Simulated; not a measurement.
Basis sets compared for AlEt2Me (C₅H₁₃Al). Charge 0, multiplicity 1. Geometry PBE0-D4/def2-SVP. The program on 2 threads of AMD EPYC 7R13 on a shared host and a share (18 GiB) of an NVIDIA H100 80GB HBM3; times are rough, and most runs start from earlier orbitals.

```xyz
19

Al   -0.347   -0.211   -0.070
C     1.277   -0.869   -0.980
C     2.065   -1.890   -0.147
H     1.930   -0.010   -1.219
H     1.004   -1.320   -1.951
H     2.977   -2.240   -0.662
H     2.392   -1.472    0.820
H     1.468   -2.790    0.079
C    -0.242    1.362    1.120
C    -0.681    2.668    0.444
H     0.792    1.470    1.493
H    -0.868    1.187    2.014
H    -0.619    3.536    1.123
H    -0.056    2.912   -0.432
H    -1.725    2.621    0.089
C    -2.070   -1.105   -0.369
H    -2.571   -0.676   -1.257
H    -2.771   -0.987    0.474
H    -1.955   -2.183   -0.571
```

Binding counts from free atoms (Al doublet, C triplet, H doublet) in the same basis, without a counterpoise term.

```tsv
level	functions	energy (Eh)	HOMO (eV)	LUMO (eV)	binding per atom (eV)	wall time
PBE-D4/def2-SVP	153	-440.1473	-5.59	-1.26	3.96	5.5 s
PBE0-D4/def2-SVP	153	-440.2199	-6.86	-0.49	3.94	4.1 s
```

(1) Estimate the rows for PBE-D4/def2-TZVP, PBE0-D4/def2-TZVP.

## Answers

(1) 
```tsv
level	functions	energy (Eh)	HOMO (eV)	LUMO (eV)	binding per atom (eV)	wall time
PBE-D4/def2-TZVP	270	-440.4525	-5.66	-1.35	3.94	7 s
PBE0-D4/def2-TZVP	270	-440.5160	-6.89	-0.56	3.91	8.5 s
```
